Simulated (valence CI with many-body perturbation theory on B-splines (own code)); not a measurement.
# Ladder of approximations for Am XLVII

Calculated by configuration interaction combined with many-body perturbation theory (CI+MBPT): three valence electrons over a frozen Dirac-Fock core [Kr] 4d10, a basis of 8 s, 8 p, 9 d, 9 f, 6 g, 3 h, 2 i functions for each j, with the one-electron correlation potential Σ1 (screened to all orders), the two-electron term Σ2, the three-electron term Σ3, Breit, model QED; selected single and double excitations, second order for the rest, scaled by the run's own slope (own B-spline code, finite nucleus).

No measured spectrum was set against this ion. As an estimate, large intervals hold to a few tenths of a per cent, small ones and those within an open d or f shell to about a per cent. Core correlation moves these levels by up to 6500 cm⁻¹, and in measured spectra 5 to 20 % of such shifts remained as error; rates that hang on mixing are uncertain with them. Only levels of the ground parity were solved; by the run's estimate the other parity begins above the list, which can be wrong where configurations are misplaced.

Each rung adds one term. CI alone is the Dirac-Coulomb CI over the frozen core; QED comes last and gives the full result, which names the levels. Energies are above (4f5/2^3) J=9/2 on the same rung, in eV.

Levels are named by their leading jj configuration (3d3/2^4 stands for four electrons in 3d with j = 3/2), which in mixed levels can hold well under half, so a name can repeat and another be missing. Letters in brackets count levels of one name in rising energy.

| Level | CI alone | + Σ1 | + Σ2 | + Σ3 | + Breit | Full |
| --- | --- | --- | --- | --- | --- | --- |
| (4f5/2^3) J=3/2 | 7.710 | 7.723 | 7.163 | 7.238 | 7.542 | 7.543 |
| (4f5/2^3) J=5/2 | 12.549 | 12.574 | 11.962 | 11.997 | 12.303 | 12.308 |
| (4f5/2^2 4f7/2) J=11/2 [a] | 15.856 | 16.002 | 16.224 | 16.241 | 15.623 | 15.686 |
| (4f5/2^2 4f7/2) J=9/2 [a] | 20.044 | 20.193 | 20.242 | 20.214 | 19.695 | 19.757 |
| (4f5/2^2 4f7/2) J=13/2 | 22.744 | 22.911 | 22.979 | 22.997 | 22.060 | 22.129 |
| (4f5/2^2 4f7/2) J=5/2 [a] | 22.810 | 22.966 | 22.712 | 22.735 | 22.451 | 22.514 |
| (4f5/2^2 4f7/2) J=3/2 [a] | 22.897 | 23.054 | 22.806 | 22.947 | 22.718 | 22.782 |
| (4f5/2^2 4f7/2) J=7/2 [a] | 23.294 | 23.452 | 23.345 | 23.313 | 22.865 | 22.929 |
| (4f5/2^2 4f7/2) J=15/2 | 26.803 | 26.975 | 26.834 | 26.853 | 25.721 | 25.789 |
| (4f5/2^2 4f7/2) J=7/2 [b] | 26.622 | 26.789 | 26.393 | 26.422 | 26.132 | 26.199 |
| (4f5/2^2 4f7/2) J=1/2 | 29.128 | 29.295 | 28.677 | 28.823 | 28.575 | 28.639 |
| (4f5/2^2 4f7/2) J=5/2 [b] | 29.258 | 29.421 | 28.766 | 28.853 | 28.692 | 28.754 |
| (4f5/2^2 4f7/2) J=3/2 [b] | 29.325 | 29.491 | 28.836 | 28.942 | 28.723 | 28.786 |
| (4f5/2^2 4f7/2) J=11/2 [b] | 29.803 | 29.974 | 29.489 | 29.597 | 28.877 | 28.943 |
| (4f5/2^2 4f7/2) J=9/2 [b] | 32.069 | 32.261 | 31.685 | 31.715 | 31.088 | 31.162 |
| (4f5/2 4f7/2^2) J=13/2 [a] | 35.360 | 35.647 | 35.943 | 35.957 | 34.732 | 34.853 |
| (4f5/2 4f7/2^2) J=9/2 [a] | 39.101 | 39.400 | 39.503 | 39.472 | 38.446 | 38.571 |
| (4f5/2 4f7/2^2) J=15/2 | 40.388 | 40.695 | 40.797 | 40.831 | 39.292 | 39.420 |
| (4f5/2 4f7/2^2) J=7/2 [a] | 39.888 | 40.186 | 40.187 | 40.178 | 39.323 | 39.446 |

(1) How does the ionisation energy move along the ladder, and which term matters most?

Results:

(1) CI alone 2326.2, + Σ1 2330.2, + Σ2 2337.6, + Σ3 2337.7, + Breit 2336.8, + QED 2337.0 eV. The largest step is Σ2, 7.4 eV. NIST lists 2320 ± 110 eV (theoretical).

Cost: the calculation behind this took 1.8 min of wall time on one thread of Intel Xeon at 2.3 GHz. The host was shared with other jobs, which can slow a run.
